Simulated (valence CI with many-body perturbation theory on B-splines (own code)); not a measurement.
# Ac⁴⁹⁺: E2, M1 decay

Calculated by configuration interaction combined with many-body perturbation theory (CI+MBPT): four valence electrons over a frozen Dirac-Fock core [Kr], a basis of 9 s, 9 p, 10 d, 8 f, 5 g, 3 h, 1 i functions for each j, with the one-electron correlation potential Σ1, the two-electron term Σ2, the three-electron term Σ3, Breit, model QED; selected CI, second order for the rest (own B-spline code, finite nucleus).

The last digits are not significant, and no measured levels were compared; by estimate large intervals hold to a few tenths of a per cent, small ones and those within an open d or f shell to about a per cent. The list stops below the first excitations out of the core. Only levels of the ground parity were solved; by the run's estimate the other parity begins above the list, which can be wrong where configurations are misplaced.

Lines 1 to 50 of 101 in falling wavelength, among levels below 1397900 cm⁻¹, chosen from the decays that carry over 1 % of a level's rate. Wavelengths and rates use the calculated energies. Electric multipoles are in the length gauge, E1 and E2 with the static RPA response of the core. Weak lines are less certain than strong ones. Lines between different terms over intervals too small for the method are left out, as are lines whose strength nearly cancels. The highest levels of a list are the least certain. Branching is blank where the lifetime is uncertain.

Levels are named by their leading jj configuration (3d3/2^4 stands for four electrons in 3d with j = 3/2), which in mixed levels can hold well under half, so a name can repeat and another be missing. Letters in brackets count levels of one name in rising energy.

```csv
λ vac (nm),Upper,Lower,Type,A (s⁻¹),Branch %
806.9,(4d3/2^3 4d5/2) J=3,(4d3/2^3 4d5/2) J=2,M1,1.91e+01,
670.6,(4d3/2^2 4d5/2^2) J=6,(4d3/2^2 4d5/2^2) J=5,M1,2.21e+01,8.6
411.6,(4d3/2^3 4d5/2) J=3,(4d3/2^3 4d5/2) J=4,M1,1.04e+02,
156.2,(4d3/2^3 4d5/2) J=2,(4d3/2^3 4d5/2) J=1,M1,3.15e+03,73.0
140.3,(4d3/2^2 4d5/2^2) J=2 [d],(4d3/2^2 4d5/2^2) J=2 [c],M1,2.82e+03,4.2
81.85,(4d3/2^2 4d5/2^2) J=2 [d],(4d3/2^2 4d5/2^2) J=2 [b],M1,1.60e+03,2.4
73.91,(4d3/2^2 4d5/2^2) J=4 [c],(4d3/2^2 4d5/2^2) J=4 [a],M1,3.32e+03,1.0
68.97,(4d3/2^2 4d5/2^2) J=2 [d],(4d3/2^2 4d5/2^2) J=1,M1,7.60e+02,1.1
55.07,(4d3/2^2 4d5/2^2) J=2 [d],(4d3/2^2 4d5/2^2) J=3 [a],M1,3.15e+03,4.7
46.83,(4d3/2^2 4d5/2^2) J=0 [b],(4d3/2^2 4d5/2^2) J=1,M1,4.59e+04,14.1
38.24,(4d3/2 4d5/2^3) J=3 [a],(4d3/2^2 4d5/2^2) J=4 [c],M1,3.41e+04,1.4
37.53,(4d3/2 4d5/2^3) J=1 [b],(4d3/2^2 4d5/2^2) J=0 [b],M1,1.25e+05,7.4
37.12,(4d3/2 4d5/2^3) J=2 [a],(4d3/2^2 4d5/2^2) J=2 [d],M1,2.80e+04,1.5
35.99,(4d3/2 4d5/2^3) J=3 [b],(4d3/2^2 4d5/2^2) J=2 [d],M1,4.48e+04,3.1
35.55,(4d3/2 4d5/2^3) J=3 [a],(4d3/2^2 4d5/2^2) J=2 [c],M1,2.87e+04,1.2
31.69,(4d3/2^2 4d5/2^2) J=2 [a],(4d3/2^3 4d5/2) J=3,M1,2.95e+04,1.6
30.49,(4d3/2^2 4d5/2^2) J=2 [a],(4d3/2^3 4d5/2) J=2,M1,2.92e+05,16.1
30.36,(4d3/2 4d5/2^3) J=3 [b],(4d3/2^2 4d5/2^2) J=4 [c],M1,1.59e+04,1.1
30.23,(4d3/2^2 4d5/2^2) J=4 [a],(4d3/2^3 4d5/2) J=3,M1,1.14e+05,10.5
30.11,(4d3/2 4d5/2^3) J=3 [a],(4d3/2^2 4d5/2^2) J=2 [b],M1,3.98e+04,1.6
29.85,(4d3/2 4d5/2^3) J=1 [b],(4d3/2^2 4d5/2^2) J=2 [d],M1,3.21e+05,19.0
29.76,(4d3/2^2 4d5/2^2) J=3 [a],(4d3/2^3 4d5/2) J=3,M1,6.26e+05,58.3
29.70,(4d3/2 4d5/2^3) J=3 [c],(4d3/2^2 4d5/2^2) J=2 [d],M1,1.12e+05,9.2
29.62,(4d3/2 4d5/2^3) J=3 [a],(4d3/2^2 4d5/2^2) J=4 [b],M1,9.31e+04,3.8
29.46,(4d3/2 4d5/2^3) J=4 [a],(4d3/2^2 4d5/2^2) J=3 [b],M1,2.57e+04,1.2
29.35,(4d3/2 4d5/2^3) J=2 [a],(4d3/2^2 4d5/2^2) J=2 [c],M1,7.29e+04,3.9
28.70,(4d3/2^2 4d5/2^2) J=3 [a],(4d3/2^3 4d5/2) J=2,M1,4.42e+05,41.2
28.64,(4d3/2 4d5/2^3) J=3 [b],(4d3/2^2 4d5/2^2) J=2 [c],M1,2.70e+04,1.9
28.37,(4d3/2 4d5/2^3) J=1 [a],(4d3/2^2 4d5/2^2) J=2 [b],M1,9.04e+04,3.0
28.36,(4d3/2 4d5/2^3) J=2 [b],(4d3/2^2 4d5/2^2) J=2 [d],M1,5.63e+04,4.7
28.16,(4d3/2^2 4d5/2^2) J=4 [a],(4d3/2^3 4d5/2) J=4,M1,9.72e+05,89.5
28.07,(4d3/2^3 4d5/2) J=1,(4d3/2^4) J=0,M1,1.08e+06,100.0
27.28,(4d3/2 4d5/2^3) J=5,(4d3/2^2 4d5/2^2) J=4 [b],M1,4.52e+05,36.9
27.05,(4d3/2 4d5/2^3) J=4 [a],(4d3/2^2 4d5/2^2) J=5,M1,9.80e+04,4.5
26.64,(4d3/2 4d5/2^3) J=1 [a],(4d3/2^2 4d5/2^2) J=1,M1,5.71e+05,19.2
26.42,(4d3/2^2 4d5/2^2) J=5,(4d3/2^3 4d5/2) J=4,M1,5.29e+05,99.9
26.02,(4d3/2^2 4d5/2^2) J=3 [b],(4d3/2^3 4d5/2) J=3,M1,1.52e+05,21.9
25.97,(4d3/2^2 4d5/2^2) J=1,(4d3/2^3 4d5/2) J=2,M1,9.93e+05,99.3
25.80,(4d3/2 4d5/2^3) J=5,(4d3/2^2 4d5/2^2) J=6,M1,2.35e+05,19.2
25.79,(4d3/2 4d5/2^3) J=4 [a],(4d3/2^2 4d5/2^2) J=3 [a],M1,5.08e+05,23.1
25.76,(4d3/2 4d5/2^3) J=3 [c],(4d3/2^2 4d5/2^2) J=4 [c],M1,5.68e+05,46.6
25.64,(4d3/2^2 4d5/2^2) J=4 [b],(4d3/2^3 4d5/2) J=3,M1,2.09e+05,97.1
25.54,(4d3/2 4d5/2^3) J=3 [a],(4d3/2^2 4d5/2^2) J=3 [a],M1,8.36e+05,34.2
25.54,(4d3/2 4d5/2^3) J=2 [a],(4d3/2^2 4d5/2^2) J=2 [b],M1,5.02e+05,26.6
25.53,(4d3/2 4d5/2^3) J=6,(4d3/2^2 4d5/2^2) J=6,M1,4.66e+05,45.9
25.51,(4d3/2^2 4d5/2^2) J=2 [a],(4d3/2^3 4d5/2) J=1,M1,1.49e+06,82.2
25.49,(4d3/2 4d5/2^3) J=4 [b],(4d3/2^2 4d5/2^2) J=4 [c],M1,3.55e+05,27.4
25.48,(4d3/2^2 4d5/2^2) J=0 [a],(4d3/2^3 4d5/2) J=1,M1,2.45e+06,100.0
25.45,(4d3/2 4d5/2^3) J=4 [a],(4d3/2^2 4d5/2^2) J=4 [a],M1,1.54e+06,70.0
25.42,(4d3/2^2 4d5/2^2) J=6,(4d3/2^3 4d5/2) J=4,E2,2.36e+02,91.4
```

The calculation behind this needed 1.9 min on one thread of Arm Neoverse V2. The host was shared with other jobs.
